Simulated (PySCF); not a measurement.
BF₃ (SMILES FB(F)F), singlet, at a GFN2-xTB geometry.

The PySCF input:
```python
from pyscf import gto, scf, dft

mol = gto.M(
    atom='''
B    -0.000000    0.000000   -0.000000
F    -0.006598    1.300362   -0.000881
F     1.129442   -0.644465    0.003252
F    -1.122844   -0.655897   -0.002371
''',
    basis='6-31g*',
    charge=0,
    spin=0,
    verbose=3,
)

mf = dft.RKS(mol)
mf.xc = 'blyp'
mf.kernel()
```

### Question
What does this run give for the HOMO-LUMO gap, HOMO energy, total energy, Mulliken (on the basis functions themselves) charges in atom order, nuclear repulsion energy, dipole moment?

### Answer

| Item | Result |
|---|---|
| HOMO-LUMO gap | 9.74 eV |
| HOMO energy | -9.17 eV |
| total energy | -324.5067 Eh |
| Mulliken (on the basis functions themselves) charges in atom order | B1 0.59, F2 -0.20, F3 -0.20, F4 -0.20 |
| nuclear repulsion energy | 112.0292 Eh |
| dipole moment | 0.00 D |
